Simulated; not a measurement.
Saddle point of C2H7Cl4NSn, singlet (SnCl₄ ([Cl][Sn]([Cl])([Cl])[Cl]) + C₂H₇N (CNC) → C₂H₆Cl₃NSn ([CH3][N]([CH3])[Sn]([Cl])([Cl])[Cl]) + HCl; bonds formed: Cl2–H6; dative contacts that become bonds: Sn1–N7; bonds broken: Sn1–Cl2, H6–N7), PBE0-D4/def2-TZVP structure:

| atom | x (Å) | y (Å) | z (Å) |
| --- | --- | --- | --- |
| Sn1 | -0.8626 | -0.6098 | 1.4283 |
| Cl2 | 2.5853 | -1.3935 | 0.4308 |
| Cl3 | -1.1116 | -2.8756 | 1.3398 |
| Cl4 | 0.1200 | 0.1192 | 3.3540 |
| Cl5 | -2.9492 | 0.3602 | 1.2599 |
| H6 | 1.4122 | -0.6297 | 0.0400 |
| N7 | 0.2153 | 0.0438 | -0.1985 |
| C8 | 0.4906 | 1.4794 | -0.1810 |
| C9 | -0.3202 | -0.4166 | -1.4786 |
| H10 | -0.4107 | 2.0773 | -0.3503 |
| H11 | 0.9383 | 1.7608 | 0.7736 |
| H12 | 1.2134 | 1.7029 | -0.9707 |
| H13 | -0.4601 | -1.4986 | -1.4565 |
| H14 | -1.2692 | 0.0676 | -1.7302 |
| H15 | 0.4086 | -0.1877 | -2.2608 |

Energies are electronic, without zero-point energy. Barriers and step energies count from the start structure reached by relaxing down the imaginary mode; all methods use the PBE0-D4 structures, on which another method's saddle can fall below an end. Basis: def2-TZVPP, with def2-QZVPP for the basis limit; cores frozen in the correlated methods. Filled d shells of the heavier atoms are correlated. Core potentials replace the inner electrons of the atoms past krypton. The def2 sets are not built for correlating such inner shells, so the correlated values are less sure here. B3LYP uses VWN-RPA correlation. Extrapolation: Hartree–Fock as exp(−7.88 √X), correlation as X^−2.97.

```tsv
method	barrier (kcal/mol)	step energy (kcal/mol)
SPW92	23.66	24.75
PBE-D4	23.09	23.10
BLYP-D4	23.00	22.59
r2SCAN-D4	25.03	25.07
B97M-V	27.84	27.17
PBE0-D4	25.37	25.07
B3LYP-D4	24.80	24.18
r2SCAN0-D4	26.51	26.24
BHLYP-D4	27.82	26.87
CAM-B3LYP-D4	25.28	24.38
wB97X-V	?	25.71
wB97M-V	27.65	26.80
B2PLYP	24.52	23.25
PBE-QIDH	26.22	25.40
RPA on PBE	24.43	22.62
HF	?	26.61
MP2	?	23.03
CCSD	25.71	23.82
CCSD(T)	25.05	23.51
```

(1) Fill in the withheld barriers. (Judge from chemistry; the value comes from the calculation.)

T1 diagnostic: at most 0.011.

Results:

(1) By the calculation: MP2 23.95; wB97X-V 26.60; HF 29.61 kcal/mol. Each is the energy of the saddle less that of the start structure, by the same method.

For comparison, the barrier by CCSD(T) at an estimated basis limit (MP2 extrapolated from triple and quadruple zeta, plus CCSD(T) − MP2 in triple zeta) is 26.86 kcal/mol.

The step is the kind of exchange with an N–H group that builds nitride films in atomic layer and chemical vapour deposition.

Labels in which every atom is bracketed show which atoms are joined, not bond orders.

For scale, one of the runs: CCSD(T)/def2-TZVPP, 409 basis functions, launched by `dft run in.yaml --threads 4 --pin off --events-out ev --progress --plain --max-ram 66560MiB --backend cuda --devices 0, --max-vram 37GiB`. Time: 28 s of wall clock on 4 CPU threads of an AMD EPYC 7R13 and a share of one NVIDIA H100; the host was shared. Peak host memory: 0.89 GiB.
